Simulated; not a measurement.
One change: `[CH3][Al]([Cl])[Cl]` becomes `[CH3][Al]([SiH3])[Cl]`.

PBE0-D4/def2-TZVP geometries, multiplicity 1.

| property | `[CH3][Al]([Cl])[Cl]` |
| --- | --- |
| HOMO–LUMO gap (PBE0/def2-TZVPP) / eV | 8.00 |
| HOMO–LUMO gap (ωB97M-V/def2-TZVPP) / eV | 11.86 |
| HOMO–LUMO gap (PBE/def2-TZVPP) / eV | 5.89 |
| LUMO energy (B3LYP/def2-TZVPP) / eV | -1.08 |
| HOMO energy (PBE0/def2-TZVPP) / eV | -8.87 |
| LUMO energy (PBE0/def2-TZVPP) / eV | -0.88 |

**Question.** What does the change do to each property? (Best estimate.)

**Answer.** The calculation gave: 
| property | `[CH3][Al]([SiH3])[Cl]` | shift |
| --- | --- | --- |
| HOMO–LUMO gap (PBE0/def2-TZVPP) / eV | 5.96 | -2.04 |
| HOMO–LUMO gap (ωB97M-V/def2-TZVPP) / eV | 9.64 | -2.22 |
| HOMO–LUMO gap (PBE/def2-TZVPP) / eV | 4.09 | -1.80 |
| LUMO energy (B3LYP/def2-TZVPP) / eV | -1.76 | -0.68 |
| HOMO energy (PBE0/def2-TZVPP) / eV | -7.55 | 1.32 |
| LUMO energy (PBE0/def2-TZVPP) / eV | -1.59 | -0.71 |

With PBE0 the HOMO rises by 1.32 eV and the LUMO falls by 0.71 eV, so the gap narrows by about 2.03 eV. PBE moves the HOMO by 1.12 eV and ωB97M-V by 1.51 eV.

B3LYP here is the variant with VWN-RPA as its local correlation; programs differ in this.

Positive LUMOs are unbound, so they and the gaps depend on the basis.

Wall-clock times of runs on species here (7 to 10 atoms): PBE0-D4/def2-TZVPP single point (2 runs), 1.8 to 1.9 s each; PBE0-D4/def2-TZVP vibrational analysis (2 runs), 49 to 76 s each. They ran on 2 to 4 threads of Arm Neoverse V2 (where recorded). Some hosts were shared with other jobs. The program was a development build.
